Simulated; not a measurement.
Reactions of CH6OSSi2, SMILES `O=C([SiH3])S[SiH3]`.

Calculated with an electronic-structure code (gas phase, PBE0-D4/def2-TZVP geometries, no zero-point term in ΔE). CBS: MP2 limit from def2 TZ/QZ plus the TZ coupled-cluster correction, frozen cores. This one scheme is used for every species, atoms too. DFT in def2-TZVPP. No spin–orbit coupling; open shells (•) take unrestricted orbitals. Spin–orbit coupling would lower the free atoms: a little for C, O, S, Si. Each species was taken in one conformer, which may not be the lowest.

```csv
reaction,CCSD(T)/CBS(def2) (eV)
`O=C([SiH3])S[SiH3]` + H₂ → `O=CS[SiH3]` + SiH₄,-0.31
`O=C([SiH3])S[SiH3]` → `SC1O[SiH2][SiH2]1`,0.14
`O=C([SiH3])S[SiH3]` → `O[Si]1(S)C[SiH2]1`,?
`O=C([SiH3])S[SiH3]` + `CC=N` → `C/C=N\[SiH3]` + `O=CS[SiH3]`,-0.41
`O=C([SiH3])S[SiH3]` → `[SiH3]S[SiH]1CO1`,-0.87
`O=C([SiH3])S[SiH3]` → C• + 6 H• + O• + S• + 2 Si•,38.07
`O=C([SiH3])S[SiH3]` + `CO[SiH2]Cl` → `[SiH3]CO[SiH2]Cl` + `O=CS[SiH3]`,?
`O=C([SiH3])S[SiH3]` + `OC(F)(F)F` → `FC(F)(F)O[SiH3]` + `O=C([SiH3])S`,-0.23
`O=C([SiH3])S[SiH3]` + `[NH2][Al]([OH])[SH]` → `[NH2][Al]([SH])[O][SiH3]` + `O=C([SiH3])S`,-0.52
`O=C([SiH3])S[SiH3]` → `O[SiH]1CS[SiH2]1`,?
```

Task: Fill in the missing values. (Estimate.)

Result: Computed: `O=C([SiH3])S[SiH3]` → `O[Si]1(S)C[SiH2]1`: -1.31 eV; `O=C([SiH3])S[SiH3]` + `CO[SiH2]Cl` → `[SiH3]CO[SiH2]Cl` + `O=CS[SiH3]`: +0.08 eV; `O=C([SiH3])S[SiH3]` → `O[SiH]1CS[SiH2]1`: -1.80 eV.

Largest T1 diagnostic: 0.017, for `O=C([SiH3])S`.

Wall times of runs on species here (2 to 12 atoms): PBE0-D4/def2-TZVPP single point (17 runs), 0.05 to 5.5 s each; PBE0-D4/def2-TZVP vibrational analysis (12 runs), 0.15 s to 2.9 min each. They ran on 2 to 4 threads of various AMD EPYC, Arm Neoverse and Intel Xeon processors (where recorded). Some hosts were shared, so the times are rough. The program was a development build.
